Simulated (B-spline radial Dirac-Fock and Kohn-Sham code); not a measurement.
# At⁴⁺: N5-O23O23 lines in intermediate coupling

System: At⁴⁺ in the configuration [Xe] 4f14 5d10 6s2 6p1.

Level of theory: Dirac-Fock energy differences between relaxed states, corrected for Breit and QED terms; a B-spline atomic structure program. The two-hole levels come from diagonalising the Coulomb interaction among the jj configurations; intensities are independent-particle Coulomb rates. Kinetic energies are from the vacuum level. Correlation and solid-state effects are left out. Open outer shells are spectators and are not coupled to the holes.

```tsv
kinetic energy (eV)	J	leading jj holes (weight)	leading LS term (weight)	intensity (%)
135.5	0	O2O2 (0.99)	³P0 (0.60)	4.7
166.9	2	O2O3 (1.00)	¹D2 (0.72)	74.1
169.3	1	O2O3 (1.00)	³P1 (1.00)	0.9
194.1	0	O3O3 (0.99)	¹S0 (0.60)	0.1
198.6	2	O3O3 (1.00)	³P2 (0.72)	20.1
```

The strongest line, by its leading LS label ¹D2, lies at 166.9 eV. The mean weight of the leading component is 1.00 in jj and 0.73 in LS coupling, so jj labels describe these levels better.

Run: 90 s of CPU time on 1 thread of Intel(R) Xeon(R) Platinum 8259CL CPU @ 2.50GHz (shared host), peak memory 0.64 GiB.

Values without a named source are computed, but for edge energies of neutral atoms, which are taken from tables.
